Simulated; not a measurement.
Spin states of [disilylmethane]+, started from a rough parent molecule geometry. Each multiplicity (2, 4) was relaxed separately from this start (or a copy with other small noise):

```xyz
11

Si     1.4391     0.7645     0.0332
C      0.2233    -0.7260    -0.1095
Si    -1.5800    -0.2709     0.0585
H      2.8047     0.2679    -0.1841
H      1.1247     1.6982    -1.0622
H      1.3162     1.3169     1.2978
H      0.4895    -1.4850     0.6658
H      0.3710    -1.2154    -1.0870
H     -1.9285     0.7478    -0.9576
H     -1.8252     0.3500     1.4087
H     -2.4349    -1.4481    -0.0635
```

Charge 1. Energies are electronic, without zero-point terms. Only these multiplicities were tried. The multiplicity alone is fixed; the spatial state is the one that the search reached.

Results with PBE0/def2-TZVP (unrestricted):

```json
[
 {"state": "doublet", "ΔE (kcal/mol)": "0.0", "<S²>": "0.76", "point group": "C2", "bonding": "same bonds", "Hessian": "minimum"},
 {"state": "quartet", "ΔE (kcal/mol)": "91.5", "<S²>": "3.76", "point group": "C1", "bonding": "complex of CH7Si2 + H (closest contact H···H 2.5 Å, total charge +1)", "Hessian": "minimum of the loosely bound pieces"}
]
```

- doublet: Bond lengths (Å): Si1–C2 1.970, Si1–H4 1.499, Si1–H5 1.472, Si1–H6 1.477, C2–Si3 1.970, C2–H7 1.091, C2–H8 1.091, Si3–H9 1.477 (the first ones only); angles (°): C2–Si1–H4 90.7, C2–Si1–H5 108.1, C2–Si1–H6 110.7, H4–Si1–H5 115.9, H4–Si1–H6 113.6, H5–Si1–H6 114.9, Si1–C2–Si3 93.1, Si1–C2–H7 117.0 (the first ones only).
- quartet: Bond lengths (Å): Si1–C2 2.008, Si1–H5 1.499, Si1–H6 1.480, C2–Si3 1.951, C2–H7 1.093, C2–H8 1.090, Si3–H9 1.472, Si3–H10 1.477 (the first ones only); angles (°): C2–Si1–H5 92.6, C2–Si1–H6 107.7, H5–Si1–H6 116.3, Si1–C2–Si3 90.5, Si1–C2–H7 106.0, Si1–C2–H8 116.0, Si3–C2–H7 120.0, Si3–C2–H8 110.3 (the first ones only); closest contact between the pieces: H4···H7 2.47.

quartet: Which piece holds the charge and spin is not read from the run.
quartet: Distances between the pieces and their soft modes are only loosely converged.
